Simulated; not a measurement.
Results of a calculation; reference values are marked as such.
Neutral curium, 96 electrons, occupied as [Rn] 5f7 6d1 7s2. Code: a radial shooting solver on a logarithmic mesh with Libxc functionals. Model: scalar-relativistic Kohn-Sham, r2SCAN, spin-polarised, spherical densities, finite nucleus; open shells are filled with parallel spins first (spin-orbit coupling, left out, can overturn this in heavy ions); meta-GGA in the generalised Kohn-Sham scheme; Fermi nuclear charge, rms radius 5.8153 fm; hard spherical wall at 6 bohr.

Radial electron density D(r) = 4 pi r^2 rho(r):

r (bohr)  D(r) (e/bohr)    spin D(r)
0.001276          37.19   0.00000193
0.001715          52.14   0.00000111
0.002306          70.90  -0.00000257
0.0031            92.60   -0.0000137
0.004202          115.2   -0.0000442
0.005649          132.9    -0.000116
0.007595          140.7    -0.000278
0.01021           136.1    -0.000605
0.01373           125.4     -0.00119
0.01846           125.3     -0.00205
0.02482           149.3     -0.00290
0.03337           183.3     -0.00285
0.04486           187.3     0.000652
0.06031           158.4       0.0196
0.08109           158.0        0.108
0.109             185.4        0.407
0.1477            151.5         1.07
0.1986            115.9         1.73
0.2671            136.3         1.40
0.3591            100.5        0.154
0.4828            51.35        0.602
0.6491            44.21         4.15
0.8726            30.50         6.80
1.173             17.29         5.81
1.577             10.17         3.18
2.121             4.602         1.36
2.851             2.026        0.572
3.833             1.005        0.179
5.154            0.1619       0.0148

D(r) has 4 maxima, at r = 0.00784, 0.0398, 0.112, 0.274 bohr, and minima at 0.0161, 0.0702, 0.195 bohr, inside which lie 1.82, 10.78, 30.14 electrons.

Timing: the run behind this took 0.43 s of wall time on one thread (processor not recorded).
